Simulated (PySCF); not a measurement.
This PySCF input asks for the NMR shieldings of SMILES [H]/N=[CH]/[Ga@@H-]([N+]#C)[CH]1CCC1, C$_{6}$H$_{11}$GaN$_{2}$; the geometry comes from GFN2-xTB.

```python
import basis_set_exchange as bse
import numpy as np
from pyscf import gto, dft
from pyscf.prop import nmr

atoms = """
C    -0.299504    3.223625   -1.741027
N    -0.282112    2.478479   -0.872985
Ga    0.623324    0.883741    0.234259
C     2.559858    1.056067   -0.261085
N     2.572623    0.103212    0.602380
C    -0.563775   -0.562253   -0.560402
C    -1.879238   -0.544113    0.246046
C    -1.270096   -1.616191    1.152628
C    -0.268141   -1.948840    0.045170
H    -0.333367    3.913318   -2.543770
H     0.281421    1.562625    1.567841
H     3.502276    1.368185   -0.739749
H     3.465812   -0.345201    0.835585
H    -0.689998   -0.561910   -1.650877
H    -2.150202    0.402018    0.731464
H    -2.734745   -0.912632   -0.321800
H    -0.759463   -1.155608    2.004933
H    -1.923684   -2.415963    1.499792
H    -0.614939   -2.764308   -0.592762
H     0.758802   -2.153571    0.361324
"""
names = dict.fromkeys(["C", "N", "Ga", "H"], "pcSseg-1")
basis = {el: gto.basis.parse(bse.get_basis(n, elements=[el], fmt="nwchem")) for el, n in names.items()}
mol = gto.M(atom=atoms, basis=basis, charge=0, verbose=0)
mf = dft.RKS(mol, xc="PBE0")
mf.grids.level = 2
mf.grids.alignment = dft.numint.BLKSIZE   # the property module wants whole blocks of grid points
mf.conv_tol = 1e-9
mf.kernel()

calc = nmr.RKS(mf)   # GIAO
C = mf.mo_coeff
Co = C[:, mf.mo_occ > 0]
resp = mf.gen_response(singlet=True, hermi=2)
def vind(x):   # induced exchange potential for any number of trial vectors
    d = np.einsum("pi,xij,qj->xpq", C, 2 * x.reshape(-1, C.shape[1], Co.shape[1]), Co, optimize=True)
    return np.einsum("xpq,pi,qj->xij", resp(d - d.transpose(0, 2, 1)), C, Co, optimize=True).ravel()
mo1, _ = nmr.rhf.solve_mo1(calc, with_cphf=vind)
sigma = calc.kernel(mo1)
for i, s in enumerate(sigma):   # ppm
    w = np.linalg.eigvalsh((s + s.T) / 2)
    print("%2d %-2s iso %8.1f  s11 %8.1f  s22 %8.1f  s33 %8.1f" % (i, mol.atom_pure_symbol(i), w.mean(), *w))
```

Q: What are the results?

A: 
```
 0 C  iso     69.8  s11    -24.0  s22    -20.4  s33    253.6
 1 N  iso    -11.2  s11   -201.2  s22   -186.1  s33    353.7
 2 Ga iso   1673.8  s11   1368.2  s22   1552.9  s33   2100.3
 3 C  iso    -66.9  s11   -232.7  s22   -103.2  s33    135.3
 4 N  iso   -128.6  s11   -434.7  s22   -177.9  s33    226.9
 5 C  iso    162.1  s11    151.8  s22    163.1  s33    171.4
 6 C  iso    158.6  s11    143.3  s22    159.4  s33    173.1
 7 C  iso    163.1  s11    146.6  s22    167.6  s33    175.2
 8 C  iso    158.4  s11    144.4  s22    157.8  s33    173.2
 9 H  iso     28.4  s11     23.4  s22     23.6  s33     38.1
10 H  iso     28.0  s11     21.8  s22     23.2  s33     39.1
11 H  iso     20.1  s11     15.4  s22     22.0  s33     23.0
12 H  iso     18.9  s11     13.6  s22     20.3  s33     22.7
13 H  iso     30.2  s11     25.7  s22     28.9  s33     35.9
14 H  iso     29.8  s11     25.2  s22     28.9  s33     35.4
15 H  iso     29.3  s11     26.4  s22     27.1  s33     34.6
16 H  iso     29.3  s11     25.8  s22     28.7  s33     33.3
17 H  iso     29.9  s11     25.9  s22     26.2  s33     37.5
18 H  iso     29.4  s11     26.5  s22     26.9  s33     34.9
19 H  iso     29.7  s11     24.6  s22     28.6  s33     35.8
```

These numbers come from an equivalent density-fitted implementation of the same equations, which agrees with the script to about 0.01 ppm for H and up to a few tenths of a ppm for heavy atoms, so last digits may differ.

Relativistic effects, spin–orbit coupling among them, are left out; they matter for Ga and for the light atoms bonded to it.

Size and cost of the density-fitted run: 232 basis functions, 98 s wall time on 1 thread of an Arm Neoverse N1, shared host; peak memory 1.1 GiB.
